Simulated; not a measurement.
Results of a calculation; reference values are marked as such.
The curium ion Cm84+, 12 electrons, occupied as [Ne] 3s2.

Level of theory: Dirac Kohn-Sham, LB94 model potential, spin-unpolarised, spherical densities, finite nucleus; Fermi nuclear charge, rms radius 5.8153 fm (a radial shooting solver on a logarithmic mesh with Libxc functionals).

Energy parts (eV):
| part | energy |
|---|---|
| kinetic | 769864.90 |
| electron-nucleus | -1374929.65 |
| Hartree | 37038.02 |
(The LB94 potential has no energy functional, so no total or exchange-correlation energy is given.)

Orbitals (lengths in bohr, moments of r in powers of bohr; <r^-3> diverges for s and p1/2; r(max) is where P^2 peaks; r(90%) holds 90 % of the orbital's charge):
orbital	occ.	eigenvalue (eV)	<r^-3>	r(90%)	<1/r>	r(max)
1s1/2	2	-137535.5	-	0.0238	132.6	0.007502
2s1/2	2	-32805.66	-	0.0828	34.27	0.04515
2p1/2	2	-32136.44	-	0.0712	34.29	0.03169
2p3/2	4	-27236.77	42820	0.0849	24.31	0.04105
3s1/2	2	-13417.16	-	0.188	13.50	0.1225

The highest occupied level is 3s1/2 at -13417.2 eV. Summed over all electrons, <r^2> = 0.06262 bohr^2, which gives a Langevin (diamagnetic) susceptibility term of -0.0496 x 10^-6 cm^3/mol.

Run time: the run behind this needed 0.06 s (wall time) on one thread (processor not recorded).
